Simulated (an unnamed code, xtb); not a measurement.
One start relaxed at several levels (xtb for GFN2-xTB, else the unnamed code in def2-TZVP with def2 ECPs; the unnamed code runs restricted): [ZrBr3]+ (intended: SMILES [Br][Zr+]([Br])[Br]), every atom displaced at random, sigma 0.40 A.

```xyz
4

Zr     0.1218    -0.2949     1.1422
Br     0.9542    -2.1632     0.4190
Br    -2.3942     0.2419    -0.4472
Br     1.3183     2.2161    -1.1140
```
Charge +1, spin multiplicity 1.

Bonds are judged by distance (1.2 times the sum of covalent radii, 1.32 for bridging hydrogen, 1.5 where pieces are held stiffly; atoms across a flat four-ring of two O, N, S or halogen bridges, and doubly bridged s-block atoms, are not joined).

```json
[
 {"level": "GFN2-xTB", "first stationary point": "minimum", "lowering from it (kcal/mol)": "0.0", "final structure": "same bonds", "point group": "C3v", "Br–Zr bonds (Å)": "2.478", "lowest mode (cm⁻¹)": "74", "rough cost (core-s, shared machine)": "-"},
 {"level": "PBE0-D3(BJ)", "first stationary point": "minimum", "lowering from it (kcal/mol)": "0.0", "final structure": "same bonds", "point group": "C3v", "Br–Zr bonds (Å)": "2.403", "lowest mode (cm⁻¹)": "70", "rough cost (core-s, shared machine)": "400"}
]
```
